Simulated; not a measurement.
Polarisabilities and homonuclear dispersion coefficients (atomic units). All-electron calculation, scalar-relativistic Kohn-Sham, PBE, spin-polarised, spherical densities, finite nucleus; open shells are filled with parallel spins first (spin-orbit coupling, left out, can overturn this in heavy ions); Fermi nuclear charge, rms radius of each element as measured or else 0.836 A^(1/3) + 0.57 fm. Program: a radial shooting solver on a logarithmic mesh with Libxc functionals. Response by self-consistent Sternheimer equations with the Hartree and adiabatic LDA kernel, the relativistic mass of each level held fixed and spin-orbit coupling left out. For heavy and open-shell atoms this level of theory can miss by tens of per cent. "Uncoupled" leaves out the induced potential. Quadrupole and octupole values are given only where no p, d or f shell is open.

species  configuration  alpha1 (bohr^3)  alpha1, uncoupled  alpha2 (bohr^5)  alpha3 (bohr^7)     C6      C8  recommended alpha1
Ho3+         [Xe] 4f10            5.240              10.29                -                -  27.52       -                   -
Bi3+              [Hg]            9.518              18.09            26.27            170.6  58.23   915.0                   -
Sg3+     [Rn] 5f14 6d3            10.83              16.78                -                -  73.12       -                   -
N         [He] 2s2 2p3            8.279              10.20                -                -  28.18       -         7.4 +/- 0.2
No       [Rn] 5f14 7s2            109.2              187.0             2150            47690   1471  142900           110 +/- 6
Ag       [Kr] 4d10 5s1            48.43              75.95            464.6             9290  384.0   19530            55 +/- 8

Recommended values: Schwerdtfeger and Nagle, table of static dipole polarisabilities (2023 update), measured or computed.

Time and hardware: 6 timed runs behind this took 0.2 to 2.3 s of wall time each (median 1.3 s), on one thread (processor not recorded).
